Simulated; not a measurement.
Reactions of CH$_{6}$AlFSi, SMILES `[F][AlH][CH2][SiH3]`.

Isolated molecules relaxed with PBE0-D4/def2-TZVP; ΔE leaves out vibrations. CCSD(T)/CBS adds triple-zeta CCSD(T) − MP2 to the extrapolated MP2 energy (def2 sets, frozen cores). This one scheme is used for every species. DFT in def2-TZVPP. def2 core potentials past Kr. For Br, Cd, Ga, Ge, In, Se outer-core shells are correlated without core-valence functions, which leaves a few kJ/mol of doubt a bond. Scalar relativity is left out up to krypton. Each species was taken in one conformer, which may not be the lowest. Close contacts that the SMILES don't draw, and that count in the energies: Cl···Al 2.48 Å in `[SiH3][CH2][AlH][CH2]Cl`.

| reaction | B2PLYP (kJ/mol) | CCSD(T)/CBS(def2) (kJ/mol) |
| --- | --- | --- |
| `[F][AlH][CH2][SiH3]` + `C=C[SiH3]` → `C=[CH][AlH][CH2][SiH3]` + `F[SiH3]` | 57 | 56 |
| `[F][AlH][CH2][SiH3]` + `Cl[CH2][GaH][SeH]` → `[SiH3][CH2][AlH][CH2]Cl` + `[F][GaH][SeH]` | 78 | 84 |
| `[F][AlH][CH2][SiH3]` + CH₃SH → `C[S][AlH][F]` + `C[SiH3]` | -97 | -96 |
| `[F][AlH][CH2][SiH3]` + `N[CH2][GeH2][OH]` → `[OH][Al]([F])[CH2][SiH3]` + `N[CH2][GeH3]` | -117 | -117 |
| `[F][AlH][CH2][SiH3]` + `C[O][Al]([OH])[CH2]Cl` → `C[O][Al]([OH])[SiH3]` + `[F][AlH][CH2]CCl` | 39 | 40 |
| `[F][AlH][CH2][SiH3]` + `[CH3][InH][Br]` → `[F][AlH][Br]` + `[CH3][InH][CH2][SiH3]` | 19 | 13 |
| `[F][AlH][CH2][SiH3]` + `[NH2][Cd][Br]` → `[SiH3][CH2][AlH][Br]` + `[NH2][Cd][F]` | 129 | 127 |
| `[F][AlH][CH2][SiH3]` + H₂Se → `[F][AlH][SeH]` + `C[SiH3]` | -111 | -110 |
| `[F][AlH][CH2][SiH3]` + `B[SiH2]O` → `B[SiH2]OC[SiH3]` + `[F][AlH2]` | 125 | 129 |
| `[F][AlH][CH2][SiH3]` + `FB(F)[SeH]` → `FB([SiH3])[SeH]` + `F[CH2][AlH][F]` | 292 | 295 |

Largest T1 diagnostic: 0.016, for `[NH2][Cd][F]`.

Wall times of runs on species here (3 to 14 atoms): PBE0-D4/def2-TZVPP single point (30 runs), 0.3 to 4.2 s each on 2 to 4 threads, plus one NVIDIA H100 GPU for one of the runs; PBE0-D4/def2-TZVP vibrational analysis (21 runs), 3 s to 2.7 min each on 2 to 4 threads. They ran on various AMD EPYC, Arm Neoverse and Intel Xeon processors (where recorded). Some hosts and some GPUs were shared, so the times are rough. The program was a development build.
